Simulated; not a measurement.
Q: The table gives one normalised radial function P(r) = r R(r) (large component) of Ac86+ in [He] 2s1 (r in bohr). Calculated with a radial shooting solver on a logarithmic mesh with Libxc functionals: Dirac Kohn-Sham, BLYP, spin-unpolarised, spherical densities, finite nucleus; Fermi nuclear charge, rms radius 5.6697 fm.

r,P
0.0007472,0.9004
0.0008982,1.0201
0.00108,1.1515
0.001308,1.3007
0.001572,1.4541
0.00189,1.6154
0.00229,1.7880
0.002753,1.9515
0.003309,2.1046
0.003977,2.2355
0.004819,2.3321
0.005793,2.3659
0.006963,2.3186
0.00837,2.1637
0.01014,1.8581
0.01219,1.4026
0.01465,0.7739
0.01761,-0.0234
0.02134,-0.9998
0.02565,-2.0022
0.03083,-2.9604
0.03736,-3.7650
0.04491,-4.2046
0.05398,-4.2185
0.06489,-3.7929
0.07862,-2.9871
0.0945,-2.0671
0.1136,-1.2208
0.1365,-0.5985
0.1654,-0.2250
0.1989,-0.0678

Which n and l does it have? It may be an empty orbital.

A: n = 2, l = 0: the number of nodes gives n - l - 1 = 1, the rise at small r points to l (this Dirac orbital starts outside the nucleus as r^gamma with gamma = sqrt((l + 1)^2 - (Z/c)^2) = 0.76; the j = 1/2 orbital of l + 1 starts with the same power, but with a smaller coefficient, and then steepens), and the extent must fit the shell. The curve is that of 2s1/2. 2s1/2: eigenvalue -30168 eV, 1 radial node at r = 0.0175 bohr, <r> = 0.0570 bohr, 90 % of the charge inside 0.0897 bohr.

The calculation behind this needed 0.03 s of wall time on one thread (processor not recorded).
